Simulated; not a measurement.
Al3+, 10 electrons, occupied as [He] 2p6 3p2 (not the ground configuration). Calculated with a radial shooting solver on a logarithmic mesh with Libxc functionals: non-relativistic Kohn-Sham, LDA (Slater exchange, Perdew-Zunger correlation), spin-polarised, spherical densities, point nucleus; open shells are filled with parallel spins first.

Local quantities along the radius. ELF = 1/(1 + alpha^2) is the electron localisation function; alpha = (tau - tau_W)/tau_unif compares the Pauli kinetic energy density with that of the uniform gas (summed over spins); r v_xc is r times the local exchange-correlation potential of spin up (hartree bohr).

r (bohr)    ELF    alpha    r v_xc
0.006963  1.000  0.01179  -0.07154
0.008781  1.000  0.01255  -0.08883
0.01116   1.000  0.01363   -0.1106
0.01408   1.000  0.01508   -0.1361
0.0179    1.000  0.01722   -0.1675
0.02257   1.000  0.02025   -0.2031
0.02869   0.999  0.02502   -0.2452
0.03618   0.999  0.03239   -0.2903
0.046     0.998  0.04531   -0.3402
0.05801   0.995  0.06798   -0.3887
0.07375   0.987   0.1142   -0.4355
0.093     0.958   0.2089   -0.4731
0.1182    0.846   0.4274   -0.5009
0.1491    0.575   0.8589   -0.5188
0.1895    0.324    1.446   -0.5400
0.239     0.292    1.558   -0.5806
0.3039    0.432    1.146   -0.6473
0.3832    0.598   0.8199   -0.7158
0.4872    0.677   0.6912   -0.7609
0.6144    0.650   0.7346   -0.7580
0.781     0.444    1.119   -0.7041
0.985     0.140    2.479   -0.6416
1.252     0.129    2.601   -0.6510
1.579     0.459    1.085   -0.7237
2.007     0.650   0.7344   -0.7549
2.532     0.572   0.8649   -0.6856
3.218     0.289    1.568   -0.5211
4.059     0.051    4.324   -0.3274
5.16      0.002    21.21   -0.1577

On this mesh the ELF has minima near r = 0.21, 1.1 bohr, which separate the shells, and maxima near 0.54 (0.68), 2.0 (0.65).

Time and hardware: the run behind this took 0.08 s of wall time on one thread (processor not recorded).
